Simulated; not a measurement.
Molecule: CH8ClNSi2, charge 0, multiplicity 1. SMILES: C[SiH](Cl)N[SiH3]
Coordinates optimised at B3LYP-D3(BJ)/def2-TZVP:
```
N
H 1 1.0121
Si 1 1.7175 2 113.86
Si 1 1.7354 2 115.04 3 167.18
H 3 1.4760 1 107.47 2 -24.70
H 4 1.4779 1 107.34 2 -178.44
H 4 1.4823 6 109.61 1 120.16
H 4 1.4825 6 109.26 7 117.87
C 3 1.8566 5 113.03 1 124.16
H 9 1.0905 3 111.19 5 176.61
H 9 1.0911 10 107.94 3 120.83
H 9 1.0919 10 108.47 11 117.56
Cl 3 2.0880 5 105.68 1 -119.20
```

Quantity: vertical ionisation energy (to the doublet state of charge +1; each state is the SCF solution reached for its spin), in eV. Cores are frozen in the correlated levels unless marked. UHF or UKS for open shells. No spin-orbit coupling. Non-relativistic. Basis-set limits of correlation are two-point, X^-3; Hartree-Fock from the larger set. The bracket is a focal-point correction in the basis named.

```tsv
level	program	vertical ionisation energy (eV)
B3LYP/def2-TZVPD	unnamed code	9.71
CAM-B3LYP/def2-TZVPD	unnamed code	9.93
wB97X-V/def2-TZVPD	unnamed code	10.01
MP2/aug-cc-pV(D+d)Z	unnamed code	10.23
```

Q: What does RI-MP2/CBS(aug-cc-pV(T+d)Z,aug-cc-pV(Q+d)Z)+[CCSD(T)-MP2]/aug-cc-pV(T+d)Z give?

A: 10.17 eV, so MP2/aug-cc-pV(D+d)Z differs from it by 0.06 eV.
